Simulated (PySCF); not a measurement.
C₅H₅In, charge +1, doublet, at the geometry of the source list (a state made from the parent by changing its charge; the spin is typed, not shown lowest) (core potentials on In); DF-R2SCAN/def2-SV(P) (PySCF).

Here is a job for PySCF.
```python
from pyscf import gto, scf, dft

mol = gto.M(
    atom='''
In    1.501800    0.151700   -1.546400
C     0.369900   -1.040900    0.483500
C    -0.638200   -0.901100   -0.483900
C    -0.919200    0.469000   -0.623200
C    -0.083900    1.174800    0.257200
C     0.713800    0.241200    0.941200
H     0.727000   -1.974500    0.893000
H    -1.190700   -1.707400   -0.944100
H    -1.723600    0.891100   -1.207500
H    -0.135200    2.233100    0.466700
H     1.378200    0.463100    1.763700
''',
    basis='def2-sv(p)',
    ecp={'In': 'def2-sv(p)'},
    charge=1,
    spin=1,
    verbose=4,
)

mf = dft.ROKS(mol)
mf.xc = 'r2scan'
mf = mf.density_fit(auxbasis='def2-universal-jkfit')
mf.kernel()
```

### Question
What does PySCF print? Leave out banner, timings and long lists.

### Answer

```
PySCF version 2.14.0

[INPUT] verbose = 4
[INPUT] num. atoms = 11
[INPUT] num. electrons = 55
[INPUT] charge = 1
[INPUT] spin (= nelec alpha-beta = 2S) = 1
[INPUT] symmetry False subgroup None
[INPUT] Mole.unit = angstrom
[INPUT] Symbol           X                Y                Z      unit          X                Y                Z       unit  Magmom
[INPUT]  1 In     1.501800000000   0.151700000000  -1.546400000000 AA    2.837990693872   0.286671453097  -2.922272479027 Bohr   0.0
[INPUT]  2 C      0.369900000000  -1.040900000000   0.483500000000 AA    0.699009693477  -1.967015923060   0.913682581227 Bohr   0.0
[INPUT]  3 C     -0.638200000000  -0.901100000000  -0.483900000000 AA   -1.206023212697  -1.702832210846  -0.914438471677 Bohr   0.0
[INPUT]  4 C     -0.919200000000   0.469000000000  -0.623200000000 AA   -1.737036253700   0.886281552421  -1.177677320829 Bohr   0.0
[INPUT]  5 C     -0.083900000000   1.174800000000   0.257200000000 AA   -0.158548021851   2.220050251139   0.486037559238 Bohr   0.0
[INPUT]  6 C      0.713800000000   0.241200000000   0.941200000000 AA    1.348886507715   0.455801941245   1.778610228441 Bohr   0.0
[INPUT]  7 H      0.727000000000  -1.974500000000   0.893000000000 AA    1.373830892559  -3.731264232954   1.687525429237 Bohr   0.0
[INPUT]  8 H     -1.190700000000  -1.707400000000  -0.944100000000 AA   -2.250096896520  -3.226518385082  -1.784090434202 Bohr   0.0
[INPUT]  9 H     -1.723600000000   0.891100000000  -1.207500000000 AA   -3.257131948300   1.683934949600  -2.281844295412 Bohr   0.0
[INPUT] 10 H     -0.135200000000   2.233100000000   0.466700000000 AA   -0.255490972041   4.219947408766   0.881935182335 Bohr   0.0
[INPUT] 11 H      1.378200000000   0.463100000000   1.763700000000 AA    2.604420544876   0.875132168286   3.332909965895 Bohr   0.0

nuclear repulsion = 294.312631062572
number of shells = 50
number of NR pGTOs = 201
number of NR cGTOs = 106
basis = def2-sv(p)
ecp = {'In': 'def2-sv(p)'}

******** <class 'pyscf.df.df_jk.DFROKS'> ********
method = DFROKS
initial guess = minao
damping factor = 0
level_shift factor = 0
DIIS = <class 'pyscf.scf.diis.CDIIS'>
diis_start_cycle = 1
diis_space = 8
diis_damp = 0
SCF conv_tol = 1e-09
SCF conv_tol_grad = None
SCF max_cycles = 50
direct_scf = False
num. doubly occ = 27  num. singly occ = 1
XC library pyscf.dft.libxc version 7.1.2
    S. Lehtola, C. Steigemann, M. J. T. Oliveira, and M. A. L. Marques,  SoftwareX 7, 1–5 (2018)
XC functionals = r2scan
    J. W. Furness, A. D. Kaplan, J. Ning, J. P. Perdew, and J. Sun,  J. Phys. Chem. Lett. 11, 8208–8215 (2020)
    J. W. Furness, A. D. Kaplan, J. Ning, J. P. Perdew, and J. Sun,  J. Phys. Chem. Lett. 11, 9248–9248 (2020)
    J. W. Furness, A. D. Kaplan, J. Ning, J. P. Perdew, and J. Sun,  J. Phys. Chem. Lett. 11, 8208–8215 (2020)
    J. W. Furness, A. D. Kaplan, J. Ning, J. P. Perdew, and J. Sun,  J. Phys. Chem. Lett. 11, 9248–9248 (2020)
radial grids:
    Treutler-Ahlrichs [JCP 102, 346 (1995); DOI:10.1063/1.469408] (M4) radial grids

becke partition: Becke, JCP 88, 2547 (1988); DOI:10.1063/1.454033
pruning grids: <function nwchem_prune>
grids dens level: 3
symmetrized grids: False
atomic radii adjust function: <function treutler_atomic_radii_adjust>
small_rho_cutoff = 0
Set gradient conv threshold to 3.16228e-05
tot grids = 141504
init E= -363.189142544856
  HOMO = -0.634334463967593  LUMO = -0.505932187038851  gap/eV = 3.49400
cycle= 1 E= -381.79007459196  delta_E= -18.6  |g|= 2.18  |ddm|= 9.38
  HOMO = -0.123707331126951  LUMO = -0.119395133876419  gap/eV = 0.11734
cycle= 2 E= -337.519172621212  delta_E= 44.3  |g|= 9.92  |ddm|=   25
  HOMO = -0.369410401623339  LUMO = -0.186912796518204  gap/eV = 4.96601
cycle= 3 E= -382.983391016629  delta_E= -45.5  |g|= 0.619  |ddm|=   25
  HOMO = -0.373004925770204  LUMO = -0.233823042657157  gap/eV = 3.78733
cycle= 4 E= -382.962726415886  delta_E= 0.0207  |g|= 0.717  |ddm|= 1.83
  HOMO = -0.430329924992212  LUMO = -0.229155416538145  gap/eV = 5.47424
cycle= 5 E= -383.152189540007  delta_E= -0.189  |g|= 0.251  |ddm|= 1.09
  HOMO = -0.426189173835059  LUMO = -0.217634146296905  gap/eV = 5.67507
cycle= 6 E= -383.15282963057  delta_E= -0.00064  |g|= 0.274  |ddm|= 0.932
  HOMO = -0.427344569291603  LUMO = -0.208833364365379  gap/eV = 5.94599
cycle= 7 E= -383.166798343526  delta_E= -0.014  |g|= 0.134  |ddm|= 0.957
  HOMO = -0.426686994458889  LUMO = -0.21052393291815  gap/eV = 5.88210
cycle= 8 E= -383.159034885165  delta_E= 0.00776  |g|= 0.188  |ddm|= 1.01
  HOMO = -0.426274343555772  LUMO = -0.212774855315977  gap/eV = 5.80962
cycle= 9 E= -383.162981859651  delta_E= -0.00395  |g|= 0.19  |ddm|= 0.997
  HOMO = -0.426966021991451  LUMO = -0.212825545545732  gap/eV = 5.82706
cycle= 10 E= -383.165508617426  delta_E= -0.00253  |g|= 0.169  |ddm|= 0.476
  HOMO = -0.428042091174571  LUMO = -0.212454556122291  gap/eV = 5.86644
cycle= 11 E= -383.16641429256  delta_E= -0.000906  |g|= 0.161  |ddm|= 0.239
  HOMO = -0.429242541365242  LUMO = -0.211399902395004  gap/eV = 5.92780
cycle= 12 E= -383.165785798495  delta_E= 0.000628  |g|= 0.147  |ddm|= 0.929
  HOMO = -0.429757353438763  LUMO = -0.211728889657292  gap/eV = 5.93286
cycle= 13 E= -383.167250614359  delta_E= -0.00146  |g|= 0.154  |ddm|= 0.933
  HOMO = -0.429953822459132  LUMO = -0.211293605628497  gap/eV = 5.95005
cycle= 14 E= -383.168005518807  delta_E= -0.000755  |g|= 0.133  |ddm|= 0.874
  HOMO = -0.430365817692782  LUMO = -0.210365411057293  gap/eV = 5.98652
cycle= 15 E= -383.155839014782  delta_E= 0.0122  |g|= 0.181  |ddm|= 0.816
  HOMO = -0.426154864558475  LUMO = -0.208037332369993  gap/eV = 5.93528
cycle= 16 E= -383.113514022563  delta_E= 0.0423  |g|= 0.284  |ddm|= 1.07
  HOMO = -0.427326753236813  LUMO = -0.209127879374913  gap/eV = 5.93749
cycle= 17 E= -383.108135166493  delta_E= 0.00538  |g|= 0.294  |ddm|= 0.273
  HOMO = -0.42724796537569  LUMO = -0.208954087448379  gap/eV = 5.94008
cycle= 18 E= -383.108414456807  delta_E= -0.000279  |g|= 0.294  |ddm|= 0.0566
  HOMO = -0.428716544661487  LUMO = -0.210566899449745  gap/eV = 5.93615
cycle= 19 E= -383.139901236249  delta_E= -0.0315  |g|= 0.224  |ddm|= 0.572
  HOMO = -0.428730459770292  LUMO = -0.210691311532311  gap/eV = 5.93315
cycle= 20 E= -383.142505250013  delta_E= -0.0026  |g|= 0.21  |ddm|= 0.106
  HOMO = -0.42898383455631  LUMO = -0.210401379674914  gap/eV = 5.94793
cycle= 21 E= -383.134342450276  delta_E= 0.00816  |g|= 0.239  |ddm|= 0.423
  HOMO = -0.426930920654026  LUMO = -0.213794423268974  gap/eV = 5.79974
cycle= 22 E= -383.164485366607  delta_E= -0.0301  |g|= 0.174  |ddm|= 0.863
  HOMO = -0.411030671528748  LUMO = -0.221684938282359  gap/eV = 5.15236
cycle= 23 E= -383.140518082747  delta_E= 0.024  |g|= 0.329  |ddm|= 0.898
  HOMO = -0.425734819209796  LUMO = -0.214270300771524  gap/eV = 5.75424
cycle= 24 E= -383.15897219034  delta_E= -0.0185  |g|= 0.208  |ddm|= 0.781
  HOMO = -0.427106191236091  LUMO = -0.213488724184062  gap/eV = 5.81283
cycle= 25 E= -383.164364733596  delta_E= -0.00539  |g|= 0.176  |ddm|= 0.919
  HOMO = -0.427594525893168  LUMO = -0.212981970757175  gap/eV = 5.83991
cycle= 26 E= -383.165279227364  delta_E= -0.000914  |g|= 0.168  |ddm|= 0.0663
  HOMO = -0.428535594154896  LUMO = -0.210931236337767  gap/eV = 5.92132
cycle= 27 E= -383.163686241799  delta_E= 0.00159  |g|= 0.171  |ddm|=  0.8
  HOMO = -0.428803079818023  LUMO = -0.210987551276874  gap/eV = 5.92706
cycle= 28 E= -383.165454490242  delta_E= -0.00177  |g|= 0.17  |ddm|= 0.308
  HOMO = -0.428781289365985  LUMO = -0.209861482733884  gap/eV = 5.95711
cycle= 29 E= -383.102094148342  delta_E= 0.0634  |g|= 0.307  |ddm|= 1.32
  HOMO = -0.42857160719073  LUMO = -0.209668438252193  gap/eV = 5.95666
cycle= 30 E= -383.100713470693  delta_E= 0.00138  |g|= 0.311  |ddm|= 0.0333
  HOMO = -0.427263507287999  LUMO = -0.208814759534565  gap/eV = 5.94429
cycle= 31 E= -383.098576774927  delta_E= 0.00214  |g|= 0.319  |ddm|= 0.164
  HOMO = -0.428478936527369  LUMO = -0.209713432109169  gap/eV = 5.95291
cycle= 32 E= -383.103742795665  delta_E= -0.00517  |g|= 0.302  |ddm|= 0.19
  HOMO = -0.429413580599457  LUMO = -0.210978378322955  gap/eV = 5.94392
cycle= 33 E= -383.113395224722  delta_E= -0.00965  |g|= 0.276  |ddm|= 0.129
  HOMO = -0.425664099080188  LUMO = -0.215105195534525  gap/eV = 5.72960
cycle= 34 E= -383.163432530168  delta_E= -0.05  |g|= 0.18  |ddm|= 1.33
  HOMO = -0.425753789749269  LUMO = -0.215719899267749  gap/eV = 5.71531
cycle= 35 E= -383.163345129699  delta_E= 8.74e-05  |g|= 0.183  |ddm|= 0.0819
  HOMO = -0.427456802766975  LUMO = -0.213735485249641  gap/eV = 5.81565
cycle= 36 E= -383.166269045815  delta_E= -0.00292  |g|= 0.158  |ddm|= 0.138
  HOMO = -0.410697071108235  LUMO = -0.21508800231004  gap/eV = 5.32279
cycle= 37 E= -383.131367131169  delta_E= 0.0349  |g|= 0.385  |ddm|= 0.947
  HOMO = -0.427023554888405  LUMO = -0.214541072237653  gap/eV = 5.78194
cycle= 38 E= -383.164283200539  delta_E= -0.0329  |g|= 0.18  |ddm|= 0.344
  HOMO = -0.429549281497289  LUMO = -0.21102199558552  gap/eV = 5.94643
cycle= 39 E= -383.158617499608  delta_E= 0.00567  |g|= 0.163  |ddm|= 0.955
  HOMO = -0.429236497904916  LUMO = -0.211033326377908  gap/eV = 5.93761
cycle= 40 E= -383.167370952883  delta_E= -0.00875  |g|= 0.149  |ddm|= 1.03
  HOMO = -0.428717310689219  LUMO = -0.210504661130378  gap/eV = 5.93787
cycle= 41 E= -383.13061008108  delta_E= 0.0368  |g|= 0.244  |ddm|= 1.23
  HOMO = -0.429161398075963  LUMO = -0.210759524945233  gap/eV = 5.94302
cycle= 42 E= -383.13589770895  delta_E= -0.00529  |g|= 0.231  |ddm|= 0.309
  HOMO = -0.428135983100797  LUMO = -0.211451408752122  gap/eV = 5.89629
cycle= 43 E= -383.169617520541  delta_E= -0.0337  |g|= 0.122  |ddm|=  1.1
  HOMO = -0.429193663066491  LUMO = -0.211045294969297  gap/eV = 5.93612
cycle= 44 E= -383.16809984246  delta_E= 0.00152  |g|= 0.141  |ddm|= 0.664
  HOMO = -0.429003812686873  LUMO = -0.210330929289641  gap/eV = 5.95039
cycle= 45 E= -383.14039725634  delta_E= 0.0277  |g|= 0.225  |ddm|= 1.11
  HOMO = -0.429218969891302  LUMO = -0.211188844102315  gap/eV = 5.93290
cycle= 46 E= -383.165022249685  delta_E= -0.0246  |g|= 0.148  |ddm|= 0.788
  HOMO = -0.429571720122113  LUMO = -0.2107889182494  gap/eV = 5.95338
cycle= 47 E= -383.168265778425  delta_E= -0.00324  |g|= 0.137  |ddm|= 0.323
  HOMO = -0.42897135796988  LUMO = -0.210133933698698  gap/eV = 5.95487
cycle= 48 E= -383.115350732431  delta_E= 0.0529  |g|= 0.278  |ddm|= 1.32
  HOMO = -0.429298163944744  LUMO = -0.2102316438342  gap/eV = 5.96110
cycle= 49 E= -383.116887104316  delta_E= -0.00154  |g|= 0.275  |ddm|= 0.028
  HOMO = -0.429158532057585  LUMO = -0.210207398455857  gap/eV = 5.95796
cycle= 50 E= -383.113053163454  delta_E= 0.00383  |g|= 0.281  |ddm|= 0.0869
SCF not converged.
SCF energy = -383.113053163454
```

Convergence was not reached.
